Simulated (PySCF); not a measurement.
Isomers of C5H8F2OSi, one GFN2-xTB conformer each. Single-point energies are computed at PBE0/pcSseg-1 (PySCF, gas phase, no added dispersion term), electronic only.

```csv
SMILES,GFN2-xTB relative energy (kJ/mol)
C[Si@@H]1C=CO[C@H]1C(F)F,9.2
C=C([SiH3])/C=C/OC(F)F,62.2
FC(F)O[C@@H]1C=CC[SiH2]1,0.0
```

Conformers: `[CH3:1][Si@@H:2]1[CH:3]=[CH:4][O:5][C@H:6]1[CH:7]([F:8])[F:9]` with O5–C6–C7–F8 -169°; `[CH2:1]=[C:2]([SiH3:3])/[CH:4]=[CH:5]/[O:6][CH:7]([F:8])[F:9]` with C1–C2–C4–C5 -179°, C4–C5–O6–C7 -11°, C5–O6–C7–F8 -167°; `[F:1][CH:2]([F:3])[O:4][C@@H:5]1[CH:6]=[CH:7][CH2:8][SiH2:9]1` with F1–C2–O4–C5 175°, C2–O4–C5–C6 -161°, O4–C5–C6–C7 -129°, C6–C7–C8–Si9 8°, C7–C8–Si9–C5 -10°, O4–C5–Si9–C8 128°.

Task: What does PBE0/pcSseg-1 give for the same structures?

Result: 
```
                  SMILES  PBE0/pcSseg-1 E (Eh)  PBE0/pcSseg-1 (kJ/mol)  GFN2-xTB (kJ/mol)  point group
C[Si@@H]1C=CO[C@H]1C(F)F            -759.05965                     0.0                9.2           C1
FC(F)O[C@@H]1C=CC[SiH2]1            -759.04639                    34.8                0.0           C1
  C=C([SiH3])/C=C/OC(F)F            -759.01574                   115.3               62.2           C1
```

GFN2-xTB puts FC(F)O[C@@H]1C=CC[SiH2]1 lowest instead; measured from each level's own lowest isomer, the values differ by up to 53.1 kJ/mol (C=C([SiH3])/C=C/OC(F)F: 62.2 against 115.3). 

Task: Which frontier levels, dipoles and rotational constants go with these structures?

Result: 
```csv
SMILES,"HOMO (eV, PBE0/pcSseg-1)",LUMO (eV),dipole (D),"A, B, C (MHz)"
C[Si@@H]1C=CO[C@H]1C(F)F,-6.89,0.08,1.91,"1799, 1229, 907.7"
FC(F)O[C@@H]1C=CC[SiH2]1,-7.57,-0.01,3.24,"3018, 837.6, 690.0"
C=C([SiH3])/C=C/OC(F)F,-6.96,-1.11,2.45,"3258, 553.7, 492.2"
```

Timing: 3 timed runs behind this (PBE0/pcSseg-1 NMR shielding; inputs of 17 atoms) took 34 s to 1.7 min of wall time each, on one thread of AMD EPYC or Arm Neoverse N1 (where recorded). Some hosts were shared with other jobs.
